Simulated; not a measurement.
Reactions of `N=C[SiH3]`.

Computed with an electronic-structure code on PBE0-D4/def2-TZVP structures; ΔE is electronic, products minus reactants. CCSD(T)/CBS adds triple-zeta CCSD(T) − MP2 to the extrapolated MP2 energy (def2 sets, frozen cores). This one scheme is used for every species. DFT in def2-TZVPP. def2 core potentials past Kr. For Cd, Ga, Se outer-core shells are correlated without core-valence functions, which leaves a few kJ/mol of doubt a bond. Scalar relativity is left out up to krypton. Each species was taken in one conformer, which may not be the lowest.

| reaction | PBE0-D4 (kcal/mol) | CCSD(T)/CBS(def2) (kcal/mol) |
| --- | --- | --- |
| `N=C[SiH3]` + `N[SiH2]F` → `F[SiH2]N[SiH3]` + `C=N` | -14.6 | -15.9 |
| `N=C[SiH3]` + `OB1N[SiH2]1` → `[SiH3]OB1N[SiH2]1` + `C=N` | -24.4 | -26.7 |
| `N=C[SiH3]` + `[NH2][GaH2]` → `N=[CH][GaH][NH2]` + SiH₄ | 0.4 | -0.6 |
| `N=C[SiH3]` + `[OH][Cd][Cl]` → `[SiH3][O][Cd][Cl]` + `C=N` | -26.6 | -28.5 |
| `N=C[SiH3]` + H–F → `N=CF` + SiH₄ | 1.6 | 5.3 |
| `N=C[SiH3]` + `[NH2][GaH][SiH3]` → `[SiH3][NH][GaH][SiH3]` + `C=N` | -15.3 | -16.5 |
| `N=C[SiH3]` + `COB(O)F` → `COB(F)O[SiH3]` + `C=N` | -22.5 | -24.8 |
| `N=C[SiH3]` + `O=C(O)[SeH]` → `O=C([SeH])O[SiH3]` + `C=N` | -20.2 | -22.7 |

Largest T1 diagnostic: 0.015, for `[OH][Cd][Cl]`.

Wall-clock times of runs on species here: PBE0-D4/def2-TZVP vibrational analysis (16 runs), 1.2 s to 3.4 min each. They ran on 2 to 4 threads of various AMD EPYC, Arm Neoverse and Intel Xeon processors (where recorded), plus one NVIDIA H100 GPU for 2 of the runs. Some shared hosts and GPUs; development build.
